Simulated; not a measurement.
Consider the redistribution: `F[Si]O[SiH3]` + `C[O][In]([OH])[O]C(C)C` → `CC(C)O[Si]F` + `C[O][In]([OH])[O][SiH3]`.

Program: an electronic-structure code. Geometries: PBE0-D4/def2-TZVP. ΔE: electronic, gas phase. CCSD(T)/CBS adds triple-zeta CCSD(T) − MP2 to the extrapolated MP2 energy (def2 sets, frozen cores). Functionals use def2-TZVPP. B3LYP here is the variant with VWN-RPA as its local correlation; programs differ in this. def2 core potentials past Kr. For In outer-core shells are correlated without core-valence functions, which leaves a few kJ/mol of doubt a bond. Each species was taken in one conformer, which may not be the lowest.

| level | ΔE (kcal/mol) | difference from CCSD(T)/CBS |
| --- | --- | --- |
| r2SCAN-D4 | -1.3 | -0.3 |
| PBE0-D4 | -1.6 | -0.6 |
| ωB97X-V | -1.8 | -0.8 |
| PBE | -1.0 | 0.0 |
| B3LYP | -1.9 | -0.9 |
| MP2/def2-TZVPP | -1.2 | -0.2 |
| CCSD/def2-TZVPP | -1.5 | -0.5 |
| MP2/def2-QZVPP | -1.1 | -0.1 |
| HF/CBS(def2) | -3.9 | -2.9 |
| CCSD/CBS(def2) | -1.4 | -0.4 |
| CCSD(T)/CBS | -1.0 | 0 |

Largest T1 diagnostic among the species: 0.016.

In def2-TZVPP, CCSD(T) changes the Hartree–Fock value by +2.7 kcal/mol (the triples alone add +0.4 kcal/mol) and MP2 changes it by +2.7 kcal/mol. From PBE to PBE0 (25 % exact exchange), in def2-TZVPP and without D4, ΔE moves by −0.8 kcal/mol.

CCSD(T)/CBS has its own doubt, a few kJ/mol and more with outer-core shells, so smaller differences from it don't rank the levels.

Wall-clock times of runs on species here (7 to 19 atoms): PBE0-D4/def2-TZVPP single point (4 runs), 2.7 to 23 s each on 2 to 4 threads, plus one NVIDIA H100 GPU for one of the runs; PBE0-D4/def2-TZVP vibrational analysis, 80 s on 2 threads. The processor was Intel Xeon at 2.5 GHz (where recorded). Some hosts and some GPUs were shared, so the times are rough. The program was a development build.
